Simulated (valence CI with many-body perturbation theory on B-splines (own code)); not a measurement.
Values are calculated unless marked as measured or tabulated.
## Hyperfine factors and g values of Mt⁵⁺

Method: configuration interaction combined with many-body perturbation theory (CI+MBPT): four valence electrons over a frozen Dirac-Fock core [Rn] 5f14, a basis of 9 s, 9 p, 10 d, 8 f, 5 g, 3 h, 1 i functions for each j, with the one-electron correlation potential Σ1 (screened to all orders), the two-electron term Σ2, the three-electron term Σ3, Breit, model QED; selected single and double excitations, second order for the rest, scaled by the run's own slope (own B-spline code, finite nucleus).

No measured levels were compared; by estimate terms of the open shell hold to 2 to 4 % of their energy, and close levels can change places; different configurations can be misplaced against each other by 1,000 to 8,000 cm⁻¹. Core correlation moves these levels by up to 14000 cm⁻¹, and in measured spectra 5 to 20 % of such shifts remained as error; rates that hang on mixing are uncertain with them. The start configuration was taken from a lighter ion of the sequence.

A/g_I is the dipole constant over the nuclear g factor μ/I (μ in nuclear magnetons, uniformly magnetised nucleus), B/Q the quadrupole constant per barn. Both hold the static response of the core; the bare values leave it out. Large factors of s and p1/2 electrons are usually good to 5 to 10 %; those of open d and f shells near neutrality can be off by tens of per cent, and small factors of p3/2, d and f electrons come from cancelling terms and can be off by a factor of two or in sign, in half-filled shells by more. B is blank for J = 1/2, where it vanishes, and for nearly pure S terms. Energies count from the lowest level. Levels with J = 0 are left out.

Levels are named by their leading jj configuration (3d3/2^4 stands for four electrons in 3d with j = 3/2), which in mixed levels can hold well under half, so a name can repeat and another be missing. Letters in brackets count levels of one name in rising energy.

```
                     Level  E (cm⁻¹)      g  A/g_I (MHz)  A/g_I bare  B/Q (MHz/b)  B/Q bare
       (6d3/2^3 6d5/2) J=1     16195  1.500        -2730        -511          569       444
       (6d3/2^3 6d5/2) J=2     24713  1.327        -1950         817         1650      1210
       (6d3/2^3 6d5/2) J=4     27033  1.127         -435        1840         -293      -965
       (6d3/2^3 6d5/2) J=3     28550  1.245        -1810        1250         1270       637
 (6d3/2^2 6d5/2^2) J=2 [a]     41624  1.061         2530        2110          982      1130
 (6d3/2^2 6d5/2^2) J=4 [a]     42866  1.144         -311        1380         -946     -1240
 (6d3/2^2 6d5/2^2) J=3 [a]     44217  1.077        -69.0         830          462       529
     (6d3/2^2 6d5/2^2) J=1     44441  0.873       -20000      -16100         -221      -315
     (6d3/2^2 6d5/2^2) J=5     48365  1.083          394        1760         1590      1110
          (6d3/2^3 7s) J=2     48467  1.177        20100       20100         -700      -827
          (6d3/2^3 7s) J=1     50765  0.562       -25800      -24600         -556      -402
     (6d3/2^2 6d5/2^2) J=6     51374  1.093         53.8        1840         2000      1310
 (6d3/2^2 6d5/2^2) J=3 [b]     53298  1.137         1280        3460          515       271
 (6d3/2^2 6d5/2^2) J=4 [b]     53875  1.032         35.6        1400         -539      -353
 (6d3/2^2 6d5/2^2) J=2 [b]     56175  1.116         7350        8260         -186     -62.2
 (6d3/2^2 6d5/2^2) J=2 [c]     60210  1.020         4800        5940          185     -36.7
       (6d3/2 6d5/2^3) J=4     63180  1.234        -1760         621         1460      1240
(6d3/2^2 6d5/2 7s) J=3 [a]     66562  1.228        20800       20300         -654      -864
   (6d3/2 6d5/2^3) J=3 [a]     67331  1.133          173        1020          328       730
(6d3/2^2 6d5/2 7s) J=2 [a]     69230  1.274        10300       11700          132      64.1
 (6d3/2^2 6d5/2^2) J=4 [c]     69369  1.122         7590        7980        -7.05      -419
       (6d3/2 6d5/2^3) J=5     70020  1.162         5880        7070         -455      -492
   (6d3/2 6d5/2^3) J=1 [a]     70373  1.082        16500       14200          732       358
(6d3/2^2 6d5/2 7s) J=2 [b]     72982  1.271         8900       10600         -108      -586
       (6d3/2 6d5/2^3) J=6     74378  1.073          626        1830         3300      2970
(6d3/2^2 6d5/2 7s) J=1 [a]     74526  1.707        47200       45000          141     -59.5
(6d3/2^2 6d5/2 7s) J=4 [a]     75279  1.226        10800       11400         1110       317
(6d3/2^2 6d5/2 7s) J=2 [c]     76422  1.071        -3540       -1640         -915      -858
   (6d3/2 6d5/2^3) J=3 [b]     78181  1.073        -1130         348         1590      1800
    (6d3/2^2 6d5/2 7s) J=5     80372  1.223        13000       13700         1300       486
(6d3/2^2 6d5/2 7s) J=4 [b]     83290  0.964       -10300       -7820         2400      2180
(6d3/2^2 6d5/2 7s) J=3 [b]     83327  0.953       -10500       -8450          137       119
(6d3/2^2 6d5/2 7s) J=1 [b]     83567  1.156       -20100      -15200         -676      -598
(6d3/2^2 6d5/2 7s) J=2 [d]     83897  1.004        10100       10000         -700      -708
(6d3/2^2 6d5/2 7s) J=3 [c]     87839  1.410        21400       21600         3100      2340
(6d3/2 6d5/2^2 7s) J=4 [a]     89320  1.078         8400        8600         1430      1400
```

Time and hardware: the calculation behind this needed 7.7 min (wall time) on one thread of Intel Xeon at 2.3 GHz. The host was shared with other jobs, which can slow a run.
